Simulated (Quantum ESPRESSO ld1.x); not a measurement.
Results of a calculation; reference values are marked as such.
Fr IV, configuration [Hg] 6p4. Code: ld1.x of Quantum ESPRESSO 7.5. Model: non-relativistic Kohn-Sham, RPBE, spin-unpolarised, spherical densities, point nucleus; relativity is left out, which matters for an element this heavy.

Unscreened Slater integrals over Kohn-Sham orbitals (eV).

integral,value
"F0(6p,6p)",11.476
"F2(6p,6p)",6.3454
"F0(6p,6s)",12.089
"G1(6p,6s)",8.3030
"F0(6p,5d)",14.009
"F2(6p,5d)",4.4999
"G1(6p,5d)",1.2880
"G3(6p,5d)",1.2475
"F0(6p,5p)",14.255
"F2(6p,5p)",3.9281
"G0(6p,5p)",0.67516
"G2(6p,5p)",0.93328
"F0(6p,5s)",14.338
"G1(6p,5s)",0.94133
"F0(6s,6s)",12.853
"F0(6s,5d)",15.414
"G2(6s,5d)",1.9098
"F0(6s,5p)",15.734
"G1(6s,5p)",1.1313
"F0(6s,5s)",15.839
"G0(6s,5s)",0.77325
"F0(5d,5d)",24.060
"F2(5d,5d)",12.783
"F4(5d,5d)",8.6736
"F0(5d,5p)",25.638
"F2(5d,5p)",13.546
"G1(5d,5p)",17.105
"G3(5d,5p)",10.775
"F0(5d,5s)",26.175
"G2(5d,5s)",13.059
"F0(5p,5p)",27.629
"F2(5p,5p)",14.979
"F0(5p,5s)",28.329
"G1(5p,5s)",19.712
"F0(5s,5s)",29.097

Derived for the open shells (J is the average intra-shell exchange parameter used in DFT+U). 6p: J = F2/5 = 1.269 eV.

Timing: the calculation behind this took 1.3 s (wall time) on one thread (processor not recorded).
